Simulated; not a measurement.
Abstraction of F: MgHF + GeH2(CH3) → MgH + GeH2(CH3)F

Species: MgHF `[F][MgH]`, singlet; GeH2(CH3), doublet; MgH, doublet; GeH2(CH3)F, singlet. A radical takes F: the energy is the difference in strength between the Mg–F bond broken and the Ge–F bond made.

Shapes, held fixed at every level: PBE0-D4/def2-TZVP. Programs: an electronic-structure code. The zero-point and thermal change to 298 K, harmonic and unscaled (PBE0-D4/def2-TZVP), is +1.8 kJ/mol.

**Question.** Estimate ΔH(298 K) of this reaction.

**Answer.** The highest level, CCSD(T)/def2-TZVPP, gives ΔH(298 K) = +43.3 kJ/mol; the levels span +40.7 to +48.3. The column of differences is taken from that level and isn't an error. No measured value is set beside it here. Open shells run unrestricted unless RO is named. Relativity is left out for Ge unless named. Correlated rows may include outer-core shells of Ge, Mg, which these sets cover unevenly. Core time is wall time times threads, on shared x86 and Arm servers, and rough.

```csv
level,kind,ΔH(298 K) (kJ/mol),less CCSD(T)/def2-TZVPP,core time (sum over the molecules)
PBE-D4/def2-TZVPP,GGA,+43.9,+0.6,9.5 s
B3LYP-D4/def2-TZVPP,global hybrid,+48.3,+5.0,14 s
BHLYP-D4/def2-TZVPP,global hybrid,+43.2,-0.1,11 s
PBE0-D4/def2-TZVPP,global hybrid,+40.7,-2.6,11 s
r2SCAN0-D4/def2-TZVPP,global hybrid,+45.6,+2.3,22 s
wB97X-V/def2-TZVPP,range-separated hybrid,+45.3,+2.0,34 s
CCSD/def2-TZVPP,coupled cluster or CI,+44.3,+1.0,–
CCSD(T)/def2-TZVPP,coupled cluster or CI,+43.3,0.0,4.1 min
```

Timing: 32 timed runs behind this (inputs of 2 to 8 atoms) needed 0.35 to 68 s of wall time each (median 2 s), on 2 threads of AMD EPYC 7R13 (where recorded). Of these: PBE-D4/def2-TZVPP single point (4 runs), 0.45 to 1.9 s each; PBE0-D4/def2-TZVP vibrational analysis (4 runs), 4.6 to 66 s each. The times give a sense of scale, and aren't a controlled comparison. Some hosts were shared with other jobs. The program was a development build.
